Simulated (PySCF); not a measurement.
Isomers of C8H5NO, one conformer each; single-point electronic energies without zero-point terms and without any empirical dispersion term.

All values: PBE0/pcSseg-1 (PySCF, non-relativistic), each on one gas-phase PBE0-D3(BJ)/def2-SVP geometry that isn't relaxed in the solvent. The solvent is an IEF-PCM continuum (Bondi radii, 1.10 Å for H, scaled by 1.2). The model holds no explicit solvent molecules, cavitation or dispersion.

| isomer | relative energy, gas (kJ/mol) | dipole (D) |
| --- | --- | --- |
| `N#Cc1ccc(C=O)cc1` | 0.0 | 2.57 |
| `N#CC(=O)c1ccccc1` | 15.5 | 5.04 |

**Question.** How do the relative energies look in chloroform (ε = 4.711)?

**Answer.** 
```json
{"isomer": "`N#Cc1ccc(C=O)cc1`", "relative energy, solvent (kJ/mol)": "0.0", "E(solvent) − E(gas) (kJ/mol)": "-27.7", "dipole in solvent (D)": "3.29"}
{"isomer": "`N#CC(=O)c1ccccc1`", "relative energy, solvent (kJ/mol)": "23.1", "E(solvent) − E(gas) (kJ/mol)": "-20.1", "dipole in solvent (D)": "6.03"}
```

The order is unchanged. Conformers: `[N:1]#[C:2][c:3]1[cH:4][cH:5][c:6]([CH:7]=[O:8])[cH:9][cH:10]1` with C5–C6–C7–O8 1°; `[N:1]#[C:2][C:3](=[O:4])[c:5]1[cH:6][cH:7][cH:8][cH:9][cH:10]1` with C2–C3–C5–C6 180°. `N#Cc1ccc(C=O)cc1` gains most from the continuum, while `N#CC(=O)c1ccccc1` has the largest gas-phase dipole. The gains span 7.6 kJ/mol, the gas-phase energies 15.5 kJ/mol.

Run times: 4 timed runs behind this (PBE0/pcSseg-1 NMR shielding; inputs of 15 atoms) took 21 to 29 s of wall time each, on one thread (processor not recorded).
